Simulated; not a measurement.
`COCC(F)(F)F` → `COC(F)C(F)F`  (isomerisation)

Gas-phase electronic energies from the program, PBE0-D4/def2-TZVP geometries. CCSD(T)/CBS is the MP2 limit (def2-TZVPP, def2-QZVPP) plus CCSD(T) − MP2 in def2-TZVPP, frozen cores. Functionals use def2-TZVPP. Each species was taken in one conformer, which may not be the lowest.

```
        level  ΔE (kcal/mol)
  LDA (SPW92)            7.5
    r2SCAN-D4            6.9
        BHLYP            6.0
CCSD/def2-SVP            8.3
```

(1) What does CCSD(T)/CBS give? (An estimate is asked.)

Largest T1 diagnostic among the species: 0.012.

Results:

(1) The calculation gave: +6.2 kcal/mol. The listed levels differ from it by 1.3, 0.7, -0.2, 2.1 kcal/mol.

At CCSD(T), def2-SVP lies +2.4 kcal/mol from the extrapolated value and def2-TZVPP +0.3 kcal/mol. From BLYP to BHLYP (50 % exact exchange), in def2-TZVPP and without D4, ΔE moves by +1.3 kcal/mol.

CCSD(T)/CBS has its own doubt, a few kJ/mol and more with outer-core shells, so smaller differences from it don't rank the levels.

Wall times of runs on species here (12 atoms): PBE0-D4/def2-TZVPP single point (2 runs), 2.2 to 3 s each; CCSD(T)/def2-TZVPP single point (2 runs), 5.7 to 8.4 min each. They ran on 4 to 8 threads of Arm Neoverse V2. The hosts were shared, so the times are rough. The program was a development build.
